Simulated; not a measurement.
Results of a calculation; reference values are marked as such.
All-electron atom: the actinium ion Ac+ in [Rn] 7s1 7p1 (not the ground configuration). Level of theory: scalar-relativistic Kohn-Sham, MS2 meta-GGA, spin-unpolarised, spherical densities, finite nucleus; meta-GGA in the generalised Kohn-Sham scheme; Fermi nuclear charge, rms radius 5.6697 fm (a radial shooting solver on a logarithmic mesh with Libxc functionals).

Normalised radial functions P(r) = r R(r), r in bohr:

| r | 5p | 6s | 6p |
|---|---|---|---|
| 0.002439 | 0.0186 | 0.0947 | 0.0074 |
| 0.003358 | 0.0309 | 0.1081 | 0.0123 |
| 0.004662 | 0.0512 | 0.1174 | 0.0204 |
| 0.006472 | 0.0834 | 0.1168 | 0.0332 |
| 0.008913 | 0.1306 | 0.0997 | 0.0520 |
| 0.01237 | 0.1979 | 0.0576 | 0.0789 |
| 0.01718 | 0.2803 | -0.0127 | 0.1116 |
| 0.02365 | 0.3547 | -0.0984 | 0.1412 |
| 0.03283 | 0.3761 | -0.1691 | 0.1495 |
| 0.04558 | 0.2685 | -0.1622 | 0.1062 |
| 0.06277 | -0.0072 | -0.0353 | -0.0041 |
| 0.08714 | -0.3746 | 0.1682 | -0.1501 |
| 0.12 | -0.5223 | 0.2489 | -0.2062 |
| 0.1666 | -0.1458 | 0.0300 | -0.0510 |
| 0.2312 | 0.5505 | -0.3086 | 0.2246 |
| 0.3185 | 0.7077 | -0.2533 | 0.2627 |
| 0.4421 | -0.1246 | 0.2682 | -0.1020 |
| 0.6137 | -1.1404 | 0.5118 | -0.4425 |
| 0.8451 | -1.2763 | -0.0249 | -0.2182 |
| 1.173 | -0.6876 | -0.7778 | 0.4347 |
| 1.629 | -0.1885 | -0.9217 | 0.8441 |
| 2.243 | -0.0267 | -0.5410 | 0.7079 |
| 3.113 | -0.0013 | -0.1610 | 0.3305 |
| 4.288 | 0.0000 | -0.0246 | 0.0901 |
| 5.952 | 0.0000 | -0.0014 | 0.0117 |
| 8.262 | 0.0000 | 0.0000 | 0.0006 |
| 11.38 | 0.0000 | 0.0000 | 0.0000 |
| 15.8 | 0.0000 | 0.0000 | 0.0000 |

5p: eigenvalue -184.62 eV, 3 radial nodes at r = 0.0624, 0.179, 0.426 bohr, <r> = 0.805 bohr, 90 % of the charge inside 1.15 bohr. 6s: eigenvalue -49.148 eV, 5 radial nodes at r = 0.0163, 0.0666, 0.171, 0.379, 0.837 bohr, <r> = 1.60 bohr, 90 % of the charge inside 2.27 bohr. 6p: eigenvalue -28.578 eV, 4 radial nodes at r = 0.0622, 0.177, 0.411, 0.951 bohr, <r> = 1.94 bohr, 90 % of the charge inside 2.79 bohr.

Cost: the run behind this took 0.17 s (wall time) on one thread of Intel Xeon Platinum 8375C. The host was shared with other jobs.
